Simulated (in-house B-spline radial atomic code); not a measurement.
RPA and G0W0 on LC-wPBE: Lv5+

Configuration [Rn] 5f14 6d10 7s1, highest spin, mean-field start LC-wPBE. Computed with an all-electron radial atomic-structure program (B-spline basis): all electrons, scalar-relativistic (spin-free one-electron X2C), finite nucleus, each spin shell either full or empty, empty states to l = 9 with an (l + 1/2)⁻⁴ tail; G0W0 by contour deformation at full frequency.

The configuration is carried over from the isoelectronic series.

Without the two-electron picture change, the correlation of inner shells comes somewhat too large for so heavy an element.

Command:
```bash
python run_gw.py task.json out
```
Settings (radii: box in bohr, nucleus in fm):
```
Z                        116
electrons                111
configuration            [Rn] 5f14 6d10 7s1
hamiltonian              x2c
method                   lc_wpbe
lmax                     9
rms_radius               6.12259
spin_polarised           True
box_radius               10.43
intervals                66
```

Cost of the run: 26 s on 1 thread of Arm Neoverse N1, on a shared host.

Energies (hartree):

| term | value |
| --- | --- |
| mean-field total | -51792.00684 |
| Hartree-Fock functional on these orbitals | -51771.98647 |
| direct second order | -12.303 |
| second-order exchange | 2.9496 |
| SOSEX correction | 2.8194 |

What is the RPA correlation energy, and what remains with SOSEX?

RPA gives -10.997 hartree (-2.7 eV per electron); RPA + SOSEX gives -8.1779, and the second-order doubles -9.353 hartree (no singles). SOSEX takes back 26 % of the RPA value.

Quasi-particle levels (eV):

```csv
level,occupied,mean field,Σx - vxc,Σc,QP weight,G0W0
7s up,yes,-73.10,-0.38,?,?,?
6d down,yes,-80.92,-2.43,-0.89,0.961,-84.24
6d up,yes,-81.45,-2.86,-0.60,0.950,-84.91
7s down,no,-63.08,3.11,-2.70,0.971,-62.68
```

G0W0 = mean field + (Σx - vxc) + Σc, with Σc (partial-wave tail included) taken at the quasi-particle energy. Only the outer levels were computed. Levels of low weight are left out.

Where does G0W0 put 7s up?

At -75.27 eV, with Σc = -1.80 eV and a quasi-particle weight of 0.970.
